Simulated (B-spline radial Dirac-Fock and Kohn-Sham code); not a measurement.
# Fl: non-radiative channels of the L1 vacancy

System: the Fl atom in the configuration [Rn] 5f14 6d10 7s2 7p2 (predicted ground configuration).

The run's input, task.json:

```json
{"items": [{
  "Z": 114,
  "q": 0,
  "cfg": [[1, 0, 2], [2, 0, 2], [2, 1, 6], [3, 0, 2], [3, 1, 6], [3, 2, 10], [4, 0, 2], [4, 1, 6], [4, 2, 10], [4, 3, 14], [5, 0, 2], [5, 1, 6], [5, 2, 10], [5, 3, 14], [6, 0, 2], [6, 1, 6], [6, 2, 10], [7, 0, 2], [7, 1, 2]],
  "A": 290,
  "rrms": 6.1036,
  "do": ["binding", "quiet", "decay"],
  "holes": ["K", "L1", "L2", "L3", "M1", "M2", "M3", "M4", "M5", "N1", "N2", "N3", "N4", "N5", "N6", "N7"]
}]}
```

Launch: `python xray_run.py task.json out`

Method: a relativistic independent-particle model: LDA orbitals of the hole state, radiative multipoles to third order, Auger rates from the Coulomb interaction with a continuum orbital, Dirac-Fock energies. Computed with a B-spline atomic structure program. Kinetic energies are configuration averages from the vacuum level; the two-hole energies are estimated from single-hole states.

```
transition  kinetic energy (eV)  width (meV)  share (%)
   L1-L3M1               1535.8         1190        8.5
   L1-L3M2               2041.1          385        2.7
   L1-L3M3               4984.3          394        2.8
   L1-L3M4               5766.7         2960       21.2
   L1-L3M5               6266.4         3150       22.5
   L1-L3N1               9577.1          252        1.8
   L1-L3N4              11079.8          610        4.4
   L1-L3N5              11218.3          653        4.7
   L1-L3N6              11748.1          244        1.7
   L1-L3N7              11788.5          268        1.9
   L1-L3O5              12590.4          159        1.1
   L1-M1M2              19282.6          284        2.0
   L1-M1M3              22193.9          284        2.0
   L1-M1M4              22981.7          185        1.3
   L1-M1M5              23465.8          183        1.3
   L1-M4M5              27690.6          215        1.5
```

Coster-Kronig rates are the weakest part of this model and often come out 1.5 to 2.5 times too large. The listed channels hold 82 % of the non-radiative rate. Summed by principal shells, of 14.0 eV in all: LLM 57.7 %, LLN 16.0 %, LMM 10.8 %, LLO 6.4 %, LMN 5.3 %, LMO 1.4 %.
